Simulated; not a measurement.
Two structures of CH₇FOSi, singlet, reached by relaxing down either side of one saddle point (PBE0-D4/def2-TZVP). Energies are electronic, without zero-point energy. Basis: def2-TZVPP and def2-QZVPP; cores frozen in the correlated methods. Extrapolation: Hartree–Fock as exp(−7.88 √X), correlation as X^−2.97. First:

Si1  (-0.649, 0.771, -1.443)
F2  (0.857, 0.352, -1.767)
H3  (-1.144, 1.471, -2.652)
H4  (-1.409, -0.447, -1.112)
O5  (-0.718, 1.733, -0.128)
H6  (1.343, -1.231, 0.588)
C7  (0.694, -1.303, 1.460)
H8  (-0.406, 2.636, -0.198)
H9  (-0.080, -2.049, 1.277)
H10  (1.283, -1.598, 2.328)
H11  (0.229, -0.335, 1.646)
(Å)

Second:

```tsv
atom	x (Å)	y (Å)	z (Å)
Si1	-0.9504	0.0218	-0.3509
F2	2.5953	0.9370	-0.0676
H3	-1.2121	-0.5343	-1.7059
H4	-2.2469	0.4714	0.2239
O5	0.0652	1.3456	-0.4883
H6	1.6911	1.1504	-0.2259
C7	-0.0695	-1.1804	0.7431
H8	-0.2138	2.0786	-1.0393
H9	-0.6533	-2.0982	0.8480
H10	0.9071	-1.4350	0.3255
H11	0.0872	-0.7569	1.7374
```

Task: Which bonds change from the first to the second?

Result: SiH₃OF ([OH][SiH2][F]) + CH₄ → CH₆OSi ([CH3][SiH2][OH]) + HF; bonds formed: Si1–C7, F2–H6; bonds broken: Si1–F2, H6–C7.

Task: Give the saddle point's structure and its height above each. (Judge from chemistry; the value comes from the calculation.)

Result: By the calculation: 297.3 kJ/mol above the first and 175.6 kJ/mol above the second (CCSD(T) at an estimated basis limit (MP2 extrapolated from triple and quadruple zeta, plus CCSD(T) − MP2 in triple zeta)).
Si1  (-0.601, 0.309, -0.571)
F2  (1.371, 0.620, -0.815)
H3  (-0.551, -0.271, -1.929)
H4  (-1.906, -0.122, 0.003)
O5  (-0.732, 1.917, -0.304)
H6  (1.027, -0.190, 0.033)
C7  (0.325, -0.963, 0.827)
H8  (0.052, 2.415, -0.548)
H9  (-0.199, -1.854, 0.481)
H10  (1.343, -1.290, 1.088)
H11  (-0.129, -0.570, 1.734)
(Å)

No T1 diagnostic of these runs exceeds 0.012.

Labels in which every atom is bracketed show which atoms are joined, not bond orders.

For scale, one of the runs: CCSD(T)/def2-TZVPP, 233 basis functions, launched by `dft run in.yaml --threads 4 --pin off --events-out ev --progress --plain --max-ram 9574MiB`. The run took 2.5 min on 4 CPU threads of an AMD EPYC (shared host), with 4.2 GiB of host memory at its peak.
